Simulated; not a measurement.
The gradient vanishes at this geometry of H2O3Si3 (point group C1).

```xyz
8

Si     1.0563     0.1629     0.1303
O      2.4201    -0.5415     0.7364
O     -0.2952    -0.6749     0.5217
Si    -1.7673    -0.4566    -0.3844
O     -1.2603     0.9357    -1.3023
Si     0.1859     1.6495    -1.6701
H      2.2978    -1.3162     1.3146
H     -2.6373     0.2410     0.6538
```
Charge 0, spin multiplicity 1.

Task: A frequency calculation with PBE/def2-TZVP, restricted follows. What does it show?

Result: Minimum. Modes (cm⁻¹): 88, 152, 200, 249, 277, 313, 364, 383, 528, 592, 636, 684, 766, 852, 865, 930, 1985, 3693. Another start of this set ends 6.11 kcal/mol lower at this level (bonds 1 H–O, 1 H–Si, 5 O–Si, 3 Si–Si; C1).
